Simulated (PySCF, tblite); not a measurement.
Isomers of C5H9NOSi, one GFN2-xTB conformer each. Single-point energies are computed at PBE0/pcSseg-1 (PySCF, gas phase, no added dispersion term), electronic only.

Problem. Rank them by PBE0/pcSseg-1 energy, lowest first (kJ/mol).
A. `[CH2:1]=[N:2][Si@H:3]1[CH2:4][C@H:5]([CH:6]=[O:7])[CH2:8]1` with C1–N2–Si3–C4 139°, C4–C5–C6–O7 -21°, N2–Si3–C4–C5 118°, Si3–C4–C5–C6 94°, C4–C5–C8–Si3 17°, N2–Si3–C8–C5 -120°
B. `[NH2:1][C:2](=[O:3])[C:4]1=[CH:5][C@@H:6]([SiH3:7])[CH2:8]1` with H–N1–C2–O3 1° and 179°, N1–C2–C4–C5 180°
C. `[CH3:1][O:2][SiH2:3][C@@H:4]1[CH2:5][C@H:6]1[C:7]#[N:8]` with C1–O2–Si3–C4 180°, O2–Si3–C4–C5 -125°
D. `[CH3:1][C@@H:2]1[CH:3]=[C:4]([C:5]([NH2:6])=[O:7])[SiH2:8]1` with C3–C4–C5–N6 11°, C4–C5–N6–H 180° and 0°
E. `[CH3:1][O:2][SiH2:3][n:4]1[cH:5][cH:6][cH:7][cH:8]1` with C1–O2–Si3–N4 61°, O2–Si3–N4–C5 24°
F. `[CH2:1]=[CH:2][C@@H:3]1[CH2:4][C:5](=[O:6])[SiH2:7][NH:8]1` with C1–C2–C3–C4 112°, C2–C3–C4–C5 -89°, C3–C4–C5–O6 154°, C4–C5–Si7–N8 8°, C5–Si7–N8–C3 14°
G. `[N:1]#[C:2][SiH:3]1[CH2:4][CH2:5][O:6][CH2:7][CH2:8]1` with C2–Si3–C4–C5 76°, Si3–C4–C5–O6 54°, C4–C5–O6–C7 -74°, C5–O6–C7–C8 74°

Solution. E (0.0), G (94.5), D (137.4), F (147.4), C (148.4), B (179.8), A (193.5).

As drawn, the lowest has an aromatic ring and an Si–O bond, which the highest lacks; the highest has a four-membered ring, a C=O bond and a C=N bond, which the lowest lacks. Neighbours about 10 kJ/mol apart or less (C[C@@H]1C=C(C(N)=O)[SiH2]1 and C=C[C@@H]1CC(=O)[SiH2]N1; C=C[C@@H]1CC(=O)[SiH2]N1 and CO[SiH2][C@@H]1C[C@H]1C#N) can change places with a better method, another conformer or zero-point energy. GFN2-xTB itself gives, in the same order: 0.0, 335.2, 315.5, 251.7, 216.2, 298.3, 350.0. Both levels put the same isomer lowest; measured from each level's own lowest isomer, the values differ by up to 240.7 kJ/mol (N#C[SiH]1CCOCC1: 335.2 against 94.5).

Problem. Which frontier levels, dipoles and rotational constants go with these structures?

Solution. 
| SMILES | HOMO (eV, PBE0/pcSseg-1) | LUMO (eV) | dipole (D) | A, B, C (MHz) |
| --- | --- | --- | --- | --- |
| CO[SiH2]n1cccc1 | -6.22 | 0.44 | 1.68 | 3954, 1112, 937.8 |
| N#C[SiH]1CCOCC1 | -7.71 | -0.30 | 2.98 | 2566, 1300, 1196 |
| C[C@@H]1C=C(C(N)=O)[SiH2]1 | -7.28 | -1.15 | 4.06 | 3335, 1093, 879.3 |
| C=C[C@@H]1CC(=O)[SiH2]N1 | -6.59 | -1.06 | 3.31 | 2433, 1508, 1259 |
| CO[SiH2][C@@H]1C[C@H]1C#N | -8.33 | -0.04 | 5.13 | 4952, 710.7, 679.3 |
| NC(=O)C1=C[C@@H]([SiH3])C1 | -7.21 | -1.00 | 3.90 | 4342, 845.4, 780.2 |
| C=N[Si@H]1C[C@H](C=O)C1 | -7.16 | -1.17 | 2.44 | 4684, 968.8, 938.8 |

Problem. What happens when harmonic zero-point energies from GFN2-xTB frequencies are added?

Solution. 
| SMILES | ZPE (kJ/mol) | electronic (kJ/mol) | with ZPE (kJ/mol) |
| --- | --- | --- | --- |
| CO[SiH2]n1cccc1 | 338.5 | 0.0 | 0.0 |
| N#C[SiH]1CCOCC1 | 344.8 | 94.5 | 100.9 |
| C[C@@H]1C=C(C(N)=O)[SiH2]1 | 332.6 | 137.4 | 131.5 |
| C=C[C@@H]1CC(=O)[SiH2]N1 | 335.8 | 147.4 | 144.7 |
| CO[SiH2][C@@H]1C[C@H]1C#N | 333.8 | 148.4 | 143.7 |
| NC(=O)C1=C[C@@H]([SiH3])C1 | 326.3 | 179.8 | 167.6 |
| C=N[Si@H]1C[C@H](C=O)C1 | 336.3 | 193.5 | 191.4 |

The zero-point energies span 18.5 kJ/mol. The lowest isomer stays, but the order above it changes.

Wall-clock times with 17 atoms in the input: PBE0/pcSseg-1 NMR shielding in PySCF (7 runs), 29 to 64 s each. They ran on one thread of various AMD EPYC and Arm Neoverse processors. Each time covers all that its run computed. The hosts were shared with other jobs, which can slow a run.
